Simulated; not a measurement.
`CC1BOB1` + HBr → `CBr` + `B1CBO1` at 298.15 K and 1 bar (substitution at a C–C bond).

Isolated molecules relaxed with PBE0-D4/def2-TZVP; ΔE leaves out vibrations. CCSD(T)/CBS is the MP2 limit (def2-TZVPP, def2-QZVPP) plus CCSD(T) − MP2 in def2-TZVPP, frozen cores. For Br outer-core shells are correlated without core-valence functions, which leaves a few kJ/mol of doubt a bond. Scalar relativity is left out up to krypton.

```
  species  CCSD(T)/CBS energy (Eh)  H − E (kJ/mol)  S (J/(mol·K))
`CC1BOB1`               -204.53297           238.1          304.2
      HBr              -2573.91920            24.6          198.6
    `CBr`              -2613.17401           108.4          245.6
 `B1CBO1`               -165.27505           159.5          269.4
```

H − E and S are ideal-gas, rigid-rotor, harmonic terms from PBE0-D4/def2-TZVP. 1 Eh = 2625.50 kJ/mol, R = 8.31446 J/(mol·K).

Problem. By hand: ΔE, ΔH, ΔS and ΔG.

Solution. ΔE = (-2613.17401) + (-165.27505) − (-204.53297) − (-2573.91920) = 0.00311 Eh = 8.2 kJ/mol. Δ(H − E) = 108.4 + 159.5 − 238.1 − 24.6 = 5.2, so ΔH = 13.4 kJ/mol. ΔS = 245.6 + 269.4 − 304.2 − 198.6 = 12.2 J/(mol·K). ΔG = 13.4 − 298.15 × (12.2)/1000 = 9.8 kJ/mol.

Problem. By hand: the equilibrium constant, and the temperature at which ΔG would vanish if ΔH and ΔS stayed fixed.

Solution. log₁₀ K = −ΔG/(RT ln 10) = -1.7. ΔG = 0 at ΔH/ΔS = 1098 K, though so small a ΔS makes that figure unsure.

The number of gas molecules stays the same, so ΔS is small and ΔH decides. A doubt of 5 kJ/mol in ΔE shifts log₁₀ K by 0.9 here. These are equilibria of isolated gas molecules and say nothing of rates. Largest T1 diagnostic: 0.014 (customary marks: 0.02 for closed shells, 0.045 for open ones).

Wall times of runs on species here (2 to 11 atoms): PBE0-D4/def2-TZVPP single point (4 runs), 0.5 to 6.5 s each; CCSD(T)/def2-QZVPP single point, 6.5 s; CCSD(T)/def2-TZVPP single point (4 runs), 0.89 s to 4.6 min each; MP2/def2-QZVPP single point (3 runs), 9.5 to 32 s each; PBE0-D4/def2-TZVP relaxation (4 runs), 2.5 to 33 s each; PBE0-D4/def2-TZVP vibrational analysis (4 runs), 3.5 s to 3 min each. They ran on 2 threads of various AMD EPYC, Arm Neoverse and Intel Xeon processors (where recorded). Some hosts were shared, and the program was a development build.
